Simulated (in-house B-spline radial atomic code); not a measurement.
Radial electron density of Hs6+, [Rn] 5f14 6d2. Computed with a B-spline radial code for spherical atoms: scalar-relativistic (X2C) RPBE, spin-polarised, spherical fractional occupations, Fermi nucleus of rms radius 5.96664 fm.

One-electron X2C: radii and densities carry no picture-change correction, so inner-shell <1/r> comes out high (for 1s by about 2 % at Z = 33, 5 % at 54, 10 % at 75, 30 % at 118) and <r> low.

Columns: r (bohr), 4πr²n(r) (electrons per bohr), bar.

```
0.000185    19.28 ####
0.000231    24.62 #####
0.000288    30.97 ######
0.000358    38.42 ########
0.000447    47.42 #########
0.000557    57.91 ###########
0.000694    70.08 ##############
0.000864    83.95 #################
 0.00108    99.79 ####################
 0.00134    116.5 #######################
 0.00167    134.3 ###########################
 0.00209    152.4 ##############################
  0.0026    168.4 #################################
 0.00324    181.2 ####################################
 0.00404    188.6 #####################################
 0.00503    188.8 #####################################
 0.00627    181.2 ####################################
 0.00781    167.3 #################################
 0.00973    151.7 ##############################
  0.0121    141.9 ############################
  0.0151    145.8 #############################
  0.0188    166.9 #################################
  0.0235    198.7 #######################################
  0.0293    222.1 ############################################
  0.0365    219.5 ###########################################
  0.0454    193.7 ######################################
  0.0566    174.1 ##################################
  0.0706    188.9 #####################################
  0.0879    218.1 ###########################################
    0.11    209.3 #########################################
   0.137    164.3 #################################
    0.17    147.9 #############################
   0.212      168 #################################
   0.264    154.2 ###############################
   0.329     98.2 ###################
    0.41    66.97 #############
   0.512    67.68 #############
   0.637    59.95 ############
   0.794    41.43 ########
    0.99     26.6 #####
    1.23     16.2 ###
    1.54    7.814 ##
    1.92    2.806 #
    2.39   0.7343 
    2.98   0.1326 
    3.71  0.01421 
    4.62 0.000698 
    5.76 1.183e-05
```

On this grid the curve has 5 maxima, near 0.00503, 0.0293, 0.0879, 0.212, 0.512 bohr.

The 5f down radial function P(r) = rR(r), positive near the nucleus:

```json
{"r (bohr)": "0.0151", "P": "0.001988"}
{"r (bohr)": "0.0235", "P": "0.008701"}
{"r (bohr)": "0.0365", "P": "0.03441"}
{"r (bohr)": "0.0566", "P": "0.1168"}
{"r (bohr)": "0.0879", "P": "0.318"}
{"r (bohr)": "0.137", "P": "0.6131"}
{"r (bohr)": "0.212", "P": "0.6422"}
{"r (bohr)": "0.329", "P": "-0.05382"}
{"r (bohr)": "0.512", "P": "-1.034"}
{"r (bohr)": "0.794", "P": "-1.171"}
{"r (bohr)": "1.23", "P": "-0.6061"}
{"r (bohr)": "1.92", "P": "-0.1449"}
{"r (bohr)": "2.98", "P": "-0.0128"}
```

Timing: the calculation behind this took 0.26 s on one thread (processor not recorded).
